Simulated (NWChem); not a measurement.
System: InAsH$_{6}$O; SMILES of its parts [AsH3].[OH][InH2]

Input file for NWChem:

```
start job
memory heap 200 mb stack 900 mb global 1100 mb
geometry units angstroms noautosym nocenter noautoz
  In     0.232345    -1.108660     0.000000
  H      0.884346    -1.474211    -1.560747
  H      0.884346    -1.474211     1.560747
  O     -1.739698    -0.555600     0.000000
  H     -2.389456    -1.264771     0.000000
  As     0.011156     1.768063     0.000000
  H     -0.861522     2.248954     1.131670
  H     -0.861522     2.248954    -1.131670
  H      0.975520     2.940614     0.000000
end
basis spherical
  In library def2-svp
  H library def2-svp
  O library def2-svp
  As library def2-svp
end
ecp
  In library def2-ecp
end
dft
  xc b3lyp
  iterations 150
end
property
  response 1 0.0773
end
task dft property
```

Parts of the log:

```
             Northwest Computational Chemistry Package (NWChem) 7.3.0
             --------------------------------------------------------

                             Geometry "geometry" -> ""
                             -------------------------

 Output coordinates in angstroms (scale by  1.889725989 to convert to a.u.)

  No.       Tag          Charge          X              Y              Z
 ---- ---------------- ---------- -------------- -------------- --------------
    1 In                  49.0000     0.23234500    -1.10866000     0.00000000
    2 H                    1.0000     0.88434600    -1.47421100    -1.56074700
    3 H                    1.0000     0.88434600    -1.47421100     1.56074700
    4 O                    8.0000    -1.73969800    -0.55560000     0.00000000
    5 H                    1.0000    -2.38945600    -1.26477100     0.00000000
    6 As                  33.0000     0.01115600     1.76806300     0.00000000
    7 H                    1.0000    -0.86152200     2.24895400     1.13167000
    8 H                    1.0000    -0.86152200     2.24895400    -1.13167000
    9 H                    1.0000     0.97552000     2.94061400     0.00000000

 Effective nuclear repulsion energy (a.u.)     567.5328074226

                                 NWChem DFT Module
                                 -----------------

 Summary of "ao basis" -> "ao basis" (spherical)
 ------------------------------------------------------------------------------
       Tag                 Description            Shells   Functions and Types
 ---------------- ------------------------------  ------  ---------------------
 In                         def2-svp                10       26   4s4p2d
 H                          def2-svp                 3        5   2s1p
 O                          def2-svp                 6       14   3s2p1d
 As                         def2-svp                12       32   5s4p3d

            General Information
            -------------------
          SCF calculation type: DFT
          Wavefunction type:  closed shell.
          No. of atoms     :     9
          No. of electrons :    68
           Alpha electrons :    34
            Beta electrons :    34
          Charge           :     0
          Spin multiplicity:     1
          Use of symmetry is: off; symmetry adaption is: off
          Maximum number of iterations: 150
          AO basis - number of functions:   102
                     number of shells:    46
          Convergence on energy requested:  1.00D-06
          Convergence on density requested:  1.00D-05
          Convergence on gradient requested:  5.00D-04

              XC Information
              --------------
                         B3LYP Method XC Potential
                     Hartree-Fock (Exact) Exchange  0.200
                        Slater Exchange Functional  0.800 local
                    Becke 1988 Exchange Functional  0.720 non-local
              Lee-Yang-Parr Correlation Functional  0.810
                  VWN I RPA Correlation Functional  0.190 local

             Grid Information
             ----------------
          Grid used for XC integration:  medium
          Radial quadrature: Mura-Knowles
          Angular quadrature: Lebedev.
          Tag              B.-S. Rad. Rad. Pts. Rad. Cut. Ang. Pts.
          ---              ---------- --------- --------- ---------
          In                  1.55      123          11.0       590
          H                   0.35       45          13.0       434
          O                   0.60       49          11.0       434
          As                  1.15      112          11.0       590
          Grid pruning is: on
          Number of quadrature shells:   554
          Spatial weights used:  Erf1

      Superposition of Atomic Density Guess
      -------------------------------------

 Sum of atomic energies:       -2529.59675658

      Non-variational initial energy
      ------------------------------

 Total energy =   -2501.247378
 1-e energy   =   -4164.955612
 2-e energy   =    1357.877794
 HOMO         =      -0.315945
 LUMO         =       0.002911

   convergence    iter        energy       DeltaE   RMS-Dens  Diis-err
 ---------------- ----- ----------------- --------- --------- ---------
 d= 0,ls=0.0,diis     1  -2504.4736433359 -2.81D+03  2.13D-02  8.13D-01
 d= 0,ls=0.0,diis     2  -2504.1214792471  3.52D-01  1.51D-02  4.12D+00
 d= 0,ls=0.0,diis     3  -2504.5775633299 -4.56D-01  1.74D-03  2.55D-02
 d= 0,ls=0.0,diis     4  -2504.5805253058 -2.96D-03  4.96D-04  1.38D-03
 d= 0,ls=0.0,diis     5  -2504.5807210558 -1.96D-04  1.13D-04  1.39D-04
  Resetting Diis
 d= 0,ls=0.0,diis     6  -2504.5807358088 -1.48D-05  1.47D-05  5.46D-06
 d= 0,ls=0.0,diis     7  -2504.5807361286 -3.20D-07  7.04D-06  1.97D-07

         Total DFT energy =    -2504.580736128604
      One electron energy =    -4166.749510836286
           Coulomb energy =     1467.052533366162
    Exchange-Corr. energy =     -110.714197816506
 Nuclear repulsion energy =      305.830439158026

 Numeric. integr. density =       67.999990357357

                       DFT Final Molecular Orbital Analysis
                       ------------------------------------

[...]

 DFT Linear Response polarizability / au
 Frequency  =       0.0773000 / au
 Wavelength =     589.4353558 / nm
              X              Y              Z
 -----------------------------------------------
 X      63.7283337     -2.8404324      0.0000002
 Y      -2.8404350     83.7455417      0.0000010
 Z       0.0000002      0.0000010     64.9688004
 -----------------------------------------------
 Eigenvalues =      63.3330822     84.1407932     64.9688004
 Isotropic   =      70.8142253
 Anisotropic =      20.0399816
 -----------------------------------------------

 Magnetic Dipole Response Matrix (nonzero elements):

 Exiting AOResponse driver routine
```

Level: B3LYP/def2-SVP with def2 effective core potentials on In. Geometry: optimised at PBE0/def2-SVP. Not confirmed as a minimum by frequencies. B3LYP is NWChem's, with the RPA form of VWN correlation. def2 effective core potentials on In; no spin-orbit coupling.
